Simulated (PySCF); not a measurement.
**Ionisation energy of Pu(92+) by level of theory**

Pu(92+) 1s2 (1S) → Pu(93+) 1s1 (2S), as a difference of total energies. Calculation: PySCF 2.14, in an even-tempered Gaussian basis (15 s from 350 bohr⁻², ratio 2.2; 7 p from 530 bohr⁻², ratio 2.4; 4 d from 1600 bohr⁻², ratio 2.4; 3 f from 2400 bohr⁻², ratio 2.4; 3 g from 3600 bohr⁻², ratio 2.4); no relativity, point nucleus. Correlated levels: nothing frozen; virtual orbitals above 40 to 60 times the deepest correlated orbital energy dropped. The calculations carry no spin-orbit coupling.

| method | ionisation energy (eV) |
| --- | --- |
| UHF | 118624.2 |
| MP2 (all electrons) | 118625.4 |
| SCS-MP2 (all electrons) | 118625.7 |
| CCSD (all electrons) | 118625.5 |

The gap to the reference is mostly relativistic.

With two correlated electrons CCSD is exact in that space.

For comparison: 136305.1 ± 2.4 eV (theoretical estimate listed by NIST; NIST Atomic Spectra Database, ionization energies).
